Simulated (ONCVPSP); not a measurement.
**Pseudopotential generation for H: ONCV, PBE, scalar-relativistic.**

- Element: hydrogen
- Generator: ONCVPSP 4.0.1
- Type: optimised norm-conserving Vanderbilt (ONCV)
- Functional: PBE
- Relativity: scalar-relativistic
- Frozen core: none
- Valence charge: 1
- Reference configuration: 1s1
- Partial waves: 1s: rc 0.75 bohr, ncon 4, nbas 7, qcut 9.6 1/bohr, 2 projectors, debl 3.1 Ha; p scattering state at 0.02 Ha: rc 0.60 bohr, ncon 4, nbas 8, qcut 15.4 1/bohr, 2 projectors, debl 3.4 Ha
- Local potential: polynomial inside 0.55 bohr (lpopt 5, dvloc0 6 Ha)
- Core correction: none

All-electron outer shells of the reference configuration (PBE, scalar-relativistic, ld1.x):

```tsv
shell	level (eV)	outermost node (bohr)	outermost maximum (bohr)
1s	-6.49	–	1.03
```

Calculated quality:

```json
{"Cutoffs needed": "26 Ha and 42 Ha (the cutoffs (Ha) at which the residual kinetic energy of the hardest occupied pseudo-wave falls to 1 and 0.1 mHa per electron)", "Ghost test": "no bound ghost flagged; no localised positive-energy state flagged"}
```

Generation and tests took about 2.3 s on one core of a shared server CPU.
